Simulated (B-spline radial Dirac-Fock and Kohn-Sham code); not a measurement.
Ionisation of each subshell: Fm⁹⁺

System: the Fm⁹⁺ ion, configuration [Rn] 5f5; nuclear rms radius 5.8852 fm (A = 257).

Calculated with an atomic code on a B-spline grid, using Dirac-Fock (average of configuration) total-energy differences with a finite nucleus, the Breit interaction including its frequency dependence, and self-energy and vacuum-polarisation corrections. Correlation energy is missing from these numbers. Energies are counted from the vacuum level.

All terms are in eV, carry their sign (relaxation lowers the binding energy) and add up to the binding energy; ⟨r⟩ is the mean radius of the orbital in the initial state.

```csv
subshell,−ε (Koopmans),relaxation,Gaunt,retardation,self-energy,vacuum polarisation,binding energy,⟨r⟩ (bohr)
1s,143191.8,-109.47,-715.21,69.79,-483.77,137.63,142090.8,0.012
2s,27967.7,-63.74,-91.26,7.36,-84.03,23.43,27759.5,0.049
2p1/2,27032.3,-70.33,-152.49,13.36,-11.20,3.76,26815.4,0.040
2p3/2,21181.1,-62.26,-91.82,22.98,-7.82,-0.66,21041.6,0.051
3s,7459.1,-34.87,-18.79,1.58,-19.73,5.56,7392.9,0.129
3p1/2,7030.7,-36.74,-31.00,2.15,-3.16,0.99,6963.0,0.121
3p3/2,5641.1,-32.34,-18.11,4.78,-2.14,-0.21,5593.1,0.141
3d3/2,4979.9,-36.40,-13.68,1.38,1.17,-0.24,4932.1,0.121
3d5/2,4714.8,-35.02,-9.67,1.51,0.52,-0.22,4672.0,0.127
4s,2158.4,-15.19,-4.53,0.38,-5.41,1.54,2135.2,0.279
4p1/2,1958.7,-15.47,-7.58,0.49,-0.75,0.26,1935.7,0.276
4p3/2,1576.8,-13.24,-3.96,1.19,-0.49,-0.08,1560.2,0.313
4d3/2,1262.9,-13.72,-2.39,0.19,0.38,-0.08,1247.3,0.307
4d5/2,1194.7,-13.09,-1.40,0.24,0.21,-0.08,1180.6,0.318
4f5/2,781.0,-14.31,-0.06,-0.12,0.36,-0.06,766.8,0.301
4f7/2,762.3,-13.97,0.39,-0.11,0.29,-0.06,748.9,0.307
5s,635.9,-5.16,-1.07,0.08,-1.44,0.41,628.7,0.567
5p1/2,550.4,-4.96,-1.77,0.09,-0.15,0.06,543.7,0.584
5p3/2,450.4,-3.96,-0.82,0.28,-0.08,-0.03,445.8,0.658
5d3/2,320.8,-3.49,-0.33,0.02,0.12,-0.03,317.1,0.712
5d5/2,305.2,-3.24,-0.12,0.03,0.08,-0.02,302.0,0.736
5f,161.8,-2.10,0.20,-0.04,0.08,-0.02,159.9,0.905
6s,210.3,-0.81,-0.25,0.02,-0.37,0.11,209.0,1.153
6p1/2,177.6,-0.76,-0.40,0.02,-0.03,0.01,176.4,1.224
6p3/2,153.3,-0.51,-0.18,0.06,-0.01,-0.01,152.7,1.375
```

For the deepest level, K (1s), the Breit terms make up -0.454 % of the binding energy, QED -0.244 % and orbital relaxation -0.077 %.

Spin-orbit splittings: 2p 5773.8 eV, 3p 1369.9 eV, 3d 260.2 eV, 4p 375.5 eV, 4d 66.70 eV, 4f 17.96 eV, 5p 97.91 eV, 5d 15.17 eV.

Going to the tabulated ground configuration of the next ion removes an electron from O6,7 (5f), computed at 159.9 eV. NIST lists 162 ± 2.2 eV as the ionisation energy of this species (theoretical), +2.07 eV from the computed value, within the stated uncertainty.
